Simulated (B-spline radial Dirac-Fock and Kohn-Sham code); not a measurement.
# Scattering functions of At⁵⁺

System: At⁵⁺ in the configuration [Xe] 4f14 5d10 6s2, inside a Watson sphere of charge -5 and radius 1.6 Å (a model of the Madelung potential; inside it an electron's potential energy is raised by 45.0 eV).

The run's input, task.json:

```json
{"items": [{
  "Z": 85,
  "q": 5,
  "cfg": [[1, 0, 2], [2, 0, 2], [2, 1, 6], [3, 0, 2], [3, 1, 6], [3, 2, 10], [4, 0, 2], [4, 1, 6], [4, 2, 10], [4, 3, 14], [5, 0, 2], [5, 1, 6], [5, 2, 10], [6, 0, 2]],
  "A": 210,
  "rrms": 5.5391,
  "watson": [-5, 1.6],
  "do": ["scatter"],
  "s": [0.0, 0.05, 0.1, 0.15, 0.2, 0.25, 0.3, 0.35, 0.4, 0.45, 0.5, 0.6, 0.7, 0.8, 0.9, 1.0, 1.1, 1.2, 1.4, 1.6, 1.8, 2.0, 2.5, 3.0, 3.5, 4.0, 5.0, 6.0],
  "pz": [0, 0.1, 0.2, 0.3, 0.4, 0.5, 0.6, 0.8, 1.0, 1.2, 1.4, 1.6, 1.8, 2.0, 2.5, 3.0, 4.0, 5.0, 7.0, 10.0, 15.0, 20.0, 30.0, 40.0, 60.0, 100.0],
  "hv_scatter": [1000, 5000, 8047.8, 10000, 17479.3, 30000, 500000, 1000000]
}]}
```

Command: `python xray_run.py task.json out`

The computed values come from a radial finite-basis atomic code: Dirac-Fock orbitals of the configuration average with a finite nucleus. f₀ is the Fourier transform of the spherical electron density, S the Waller-Hartree incoherent function, and s = sin θ/λ.

| s (Å⁻¹) | f₀ | S |
| --- | --- | --- |
| 0 | 80.000 | 0.000 |
| 0.05 | 79.370 | 0.697 |
| 0.1 | 77.570 | 2.508 |
| 0.15 | 74.842 | 4.841 |
| 0.2 | 71.500 | 7.227 |
| 0.25 | 67.846 | 9.505 |
| 0.3 | 64.125 | 11.703 |
| 0.35 | 60.506 | 13.872 |
| 0.4 | 57.086 | 16.014 |
| 0.45 | 53.913 | 18.104 |
| 0.5 | 50.999 | 20.126 |
| 0.6 | 45.903 | 23.960 |
| 0.7 | 41.631 | 27.523 |
| 0.8 | 37.978 | 30.750 |
| 0.9 | 34.772 | 33.584 |
| 1 | 31.897 | 36.053 |
| 1.1 | 29.289 | 38.240 |
| 1.2 | 26.924 | 40.229 |
| 1.4 | 22.904 | 43.821 |
| 1.6 | 19.818 | 47.050 |
| 1.8 | 17.556 | 49.998 |
| 2 | 15.919 | 52.698 |
| 2.5 | 13.227 | 58.313 |
| 3 | 11.089 | 62.341 |
| 3.5 | 9.118 | 65.228 |
| 4 | 7.498 | 67.425 |
| 5 | 5.544 | 70.637 |
| 6 | 4.635 | 72.865 |

f₀ starts at the number of electrons, 80, and has fallen to half at s ≈ 0.74 Å⁻¹. The sum of ⟨r²⟩ over the electrons is 34.65 bohr².
